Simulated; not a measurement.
Calculated with an electronic-structure code (gas phase, PBE0-D4/def2-TZVP geometries, no zero-point term in ΔE). CBS: MP2 limit from def2 TZ/QZ plus the TZ coupled-cluster correction, frozen cores. This one scheme is used for every species. DFT in def2-TZVPP. Each species was taken in one conformer, which may not be the lowest.

Reaction (substitution at a C–Si bond): `C#C[SiH2]S` + H–F → `C#CF` + `[SiH3]S`

```csv
level,ΔE (kJ/mol)
BHLYP-D4,168.9
B2PLYP,169.2
r2SCAN,163.4
MP2/def2-SVP,155.5
```

(1) What does CCSD(T)/CBS give? (Best estimate.)

(2) What do rigid-rotor, harmonic-oscillator terms from PBE0-D4/def2-TZVP frequencies (298.15 K, 1 bar) make of the CCSD(T)/CBS value? (An estimate is asked.)

Largest T1 diagnostic among the species: 0.013.

Results:

(1) Computed: +184.8 kJ/mol. The listed levels differ from it by -15.9, -15.6, -21.4, -29.3 kJ/mol.

(2) Computed: ΔZPE = -1.7 kJ/mol, ΔH = +180.3 kJ/mol, ΔS = 3 J/(mol·K), ΔG = +179.4 kJ/mol.

In def2-TZVPP, CCSD(T) changes the Hartree–Fock value by +15.2 kJ/mol (the triples alone add +2.1 kJ/mol) and MP2 changes it by +28.5 kJ/mol. From BLYP to BHLYP (50 % exact exchange), in def2-TZVPP and without D4, ΔE moves by +11.3 kJ/mol. At CCSD(T), def2-SVP lies −39.6 kJ/mol from the extrapolated value and def2-TZVPP −7.5 kJ/mol.

CCSD(T)/CBS has its own doubt, a few kJ/mol and more with outer-core shells, so smaller differences from it don't rank the levels.

Wall times of runs on species here (2 to 8 atoms): CCSD(T)/def2-SVP single point (4 runs), 0.15 to 2.6 s each; BHLYP-D4/def2-TZVPP single point (4 runs), 0.2 to 4.2 s each; PBE0-D4/def2-TZVP relaxation (4 runs), 0.76 to 22 s each; PBE0-D4/def2-TZVP vibrational analysis (4 runs), 1.2 s to 2 min each. They ran on 2 threads of AMD EPYC 7R13 or Arm Neoverse V1 (where recorded). Some hosts were shared, and the program was a development build.
